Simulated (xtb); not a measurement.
The xtb input:
```
$ xtb mol.xyz --gfn 2 --opt --json

# file mol.xyz
4

O     -0.09592483     0.64809742    -0.01303808
O      0.06478317    -0.71130631     0.04284357
H      0.84314034     0.91714503     0.02214399
H     -0.90859931    -0.96898118     0.12993585
```

### Question
What total energy at the end of the optimisation does xtb 6.7.1 with GFN2-xTB give?

### Answer
-9.0547 Eh

### Question
Predict the HOMO-LUMO gap from GFN2-xTB.

### Answer
7.57 eV

### Question
What dipole moment does GFN2-xTB give?

### Answer
0.02 D. The optimisation ends at a nearly planar trans structure, in which the two O-H bond dipoles cancel. Real hydrogen peroxide is twisted about the O-O bond and clearly polar, so this value doesn't describe the real molecule.
